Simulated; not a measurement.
Calculated with an electronic-structure code (gas phase, PBE0-D4/def2-TZVP geometries, no zero-point term in ΔE). CCSD(T)/CBS is the MP2 limit (def2-TZVPP, def2-QZVPP) plus CCSD(T) − MP2 in def2-TZVPP, frozen cores. Functionals use def2-TZVPP. B3LYP here is the variant with VWN-RPA as its local correlation; programs differ in this. Elements past krypton have def2 core potentials. For Sn outer-core shells are correlated without core-valence functions, which leaves a few kJ/mol of doubt a bond. One conformer a species, not always the lowest.

Consider the substitution at a C–Sn bond: `[CH3][SnH2][CH3]` + `N[Si](N)(F)F` → `CN[Si](N)(F)F` + `[CH3][SnH3]`.

```json
{"level": "PBE-D4", "ΔE (kJ/mol)": "61.1", "difference from CCSD(T)/CBS": "-11.0"}
{"level": "r2SCAN-D4", "ΔE (kJ/mol)": "64.7", "difference from CCSD(T)/CBS": "-7.4"}
{"level": "PBE0-D4", "ΔE (kJ/mol)": "61.2", "difference from CCSD(T)/CBS": "-10.9"}
{"level": "B3LYP-D4", "ΔE (kJ/mol)": "60.0", "difference from CCSD(T)/CBS": "-12.1"}
{"level": "ωB97X-V", "ΔE (kJ/mol)": "59.6", "difference from CCSD(T)/CBS": "-12.5"}
{"level": "ωB97M-V", "ΔE (kJ/mol)": "63.5", "difference from CCSD(T)/CBS": "-8.6"}
{"level": "B2PLYP", "ΔE (kJ/mol)": "65.2", "difference from CCSD(T)/CBS": "-6.9"}
{"level": "PBE", "ΔE (kJ/mol)": "62.0", "difference from CCSD(T)/CBS": "-10.1"}
{"level": "r2SCAN", "ΔE (kJ/mol)": "65.0", "difference from CCSD(T)/CBS": "-7.1"}
{"level": "PBE0", "ΔE (kJ/mol)": "61.9", "difference from CCSD(T)/CBS": "-10.2"}
{"level": "B3LYP", "ΔE (kJ/mol)": "61.3", "difference from CCSD(T)/CBS": "-10.8"}
{"level": "HF/def2-TZVPP", "ΔE (kJ/mol)": "56.1", "difference from CCSD(T)/CBS": "-16.0"}
{"level": "MP2/def2-TZVPP", "ΔE (kJ/mol)": "73.8", "difference from CCSD(T)/CBS": "1.7"}
{"level": "SCS-MP2/def2-TZVPP", "ΔE (kJ/mol)": "68.0", "difference from CCSD(T)/CBS": "-4.1"}
{"level": "CCSD/def2-TZVPP", "ΔE (kJ/mol)": "65.0", "difference from CCSD(T)/CBS": "-7.1"}
{"level": "CCSD(T)/def2-TZVPP", "ΔE (kJ/mol)": "66.2", "difference from CCSD(T)/CBS": "-5.9"}
{"level": "HF/def2-QZVPP", "ΔE (kJ/mol)": "56.3", "difference from CCSD(T)/CBS": "-15.8"}
{"level": "MP2/def2-QZVPP", "ΔE (kJ/mol)": "77.2", "difference from CCSD(T)/CBS": "5.1"}
{"level": "SCS-MP2/def2-QZVPP", "ΔE (kJ/mol)": "71.3", "difference from CCSD(T)/CBS": "-0.8"}
{"level": "HF/CBS(def2)", "ΔE (kJ/mol)": "56.3", "difference from CCSD(T)/CBS": "-15.8"}
{"level": "MP2/CBS(def2)", "ΔE (kJ/mol)": "79.6", "difference from CCSD(T)/CBS": "7.5"}
{"level": "CCSD/CBS(def2)", "ΔE (kJ/mol)": "70.8", "difference from CCSD(T)/CBS": "-1.3"}
{"level": "CCSD(T)/CBS", "ΔE (kJ/mol)": "72.1", "difference from CCSD(T)/CBS": "0"}
```

Largest T1 diagnostic among the species: 0.012.

In def2-TZVPP, CCSD(T) changes the Hartree–Fock value by +10.2 kJ/mol (the triples alone add +1.2 kJ/mol) and MP2 changes it by +17.7 kJ/mol.

CCSD(T)/CBS has its own doubt, a few kJ/mol and more with outer-core shells, so smaller differences from it don't rank the levels.

Wall times of runs on species here (8 to 12 atoms): PBE-D4/def2-TZVPP single point (4 runs), 0.9 to 11 s each; B97M-V/def2-TZVPP single point (3 runs), 2.5 to 23 s each; B3LYP-D4/def2-TZVPP single point (4 runs), 1.2 to 19 s each; wB97M-V/def2-TZVPP single point (4 runs), 3.3 to 32 s each; PBE0-D4/def2-TZVP relaxation (4 runs), 4.8 s to 1.8 min each; CCSD(T)/def2-TZVPP single point (4 runs), 12 s to 7.1 min each. They ran on 2 to 4 threads of various AMD EPYC, Arm Neoverse and Intel Xeon processors (where recorded). Some hosts were shared with other jobs. The program was a development build.
